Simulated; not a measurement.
Pm I, configuration [Kr] 4d10 4f5 5s1 5p6 6s2 5d1 (not the ground configuration).

All-electron calculation, Dirac Kohn-Sham, OLYP, spin-unpolarised, spherical densities, finite nucleus; open shells fill j = l - 1/2 first; Fermi nuclear charge, rms radius 4.962 fm. Program: a radial shooting solver on a logarithmic mesh with Libxc functionals.

Energy parts (eV):
| part | energy |
|---|---|
| total | -272896.71 |
| kinetic | 295044.17 |
| electron-nucleus | -667485.72 |
| Hartree | 105894.52 |
| exchange-correlation | -6349.68 |

Orbitals (lengths in bohr, moments of r in powers of bohr; r(max) is where P^2 peaks; r(90%) holds 90 % of the orbital's charge):
orbital  occ.  eigenvalue (eV)      <r^4>      <r^2>   r(max)  r(90%)  small-component weight
1s1/2       2        -44974.50  1.418e-06  0.0007319  0.01479  0.0419                5.13e-02
2s1/2       2        -7316.921  0.0002288    0.01150  0.08396   0.153                1.12e-02
2p1/2       2        -6930.225  0.0001427   0.008389  0.06371   0.136                1.13e-02
2p3/2       4        -6370.106  0.0001824   0.009635  0.06924   0.144                1.05e-02
3s1/2       2        -1598.576   0.009077    0.07742   0.2388   0.382                3.51e-03
3p1/2       2        -1432.729   0.008340    0.07249   0.2257   0.375                3.45e-03
3p3/2       4        -1319.984    0.01003    0.07976   0.2376   0.393                3.24e-03
3d3/2       4        -1031.947   0.007438    0.06436   0.1896   0.365                3.12e-03
3d5/2       6        -1007.468   0.007877    0.06641   0.1930   0.370                3.06e-03
4s1/2       2        -320.4993     0.2291     0.3967   0.5522   0.852                1.10e-03
4p1/2       2        -257.3597     0.2649     0.4206   0.5588   0.885                1.03e-03
4p3/2       4        -232.7556     0.3180     0.4608   0.5842   0.926                9.54e-04
4d3/2       4        -128.8932     0.4748     0.5393   0.5978    1.02                7.98e-04
4d5/2       6        -124.5117     0.5038     0.5554   0.6061    1.04                7.79e-04
4f5/2       5          -5.5945      5.583      1.335   0.6329    1.73                4.19e-04
4f7/2       0          -5.1029      6.103      1.380   0.6380    1.76                4.12e-04
5s1/2       1         -44.5144      7.730      2.288    1.286    2.05                2.36e-04
5p1/2       2         -27.3622      13.00      2.902    1.404    2.34                1.87e-04
5p3/2       4         -23.9342      16.23      3.233    1.476    2.47                1.70e-04
5d3/2       1          -2.7610      209.1      9.768    2.013    4.57                6.56e-05
5d5/2       0          -2.5212      242.9      10.45    2.055    4.73                6.20e-05
6s1/2       2          -3.5997      678.5      20.40    3.591    6.27                2.69e-05
6p1/2       0          -1.2793       3239      42.86    4.584    9.42                1.24e-05
6p3/2       0          -1.1088       4236      49.33    4.884    10.1                1.06e-05

The highest occupied level is 5d3/2 at -2.761 eV. The configuration is held as typed, so some empty levels lie below it. The density falls to 0.001 e/bohr^3 at r = 5.32 bohr. Summed over all electrons, <r^2> = 88.59 bohr^2, which gives a Langevin (diamagnetic) susceptibility term of -70.2 x 10^-6 cm^3/mol. The electron density at the nucleus is 4.925e+05 e/bohr^3.

Timing: the calculation behind this took 0.14 s of wall time on one thread (processor not recorded).
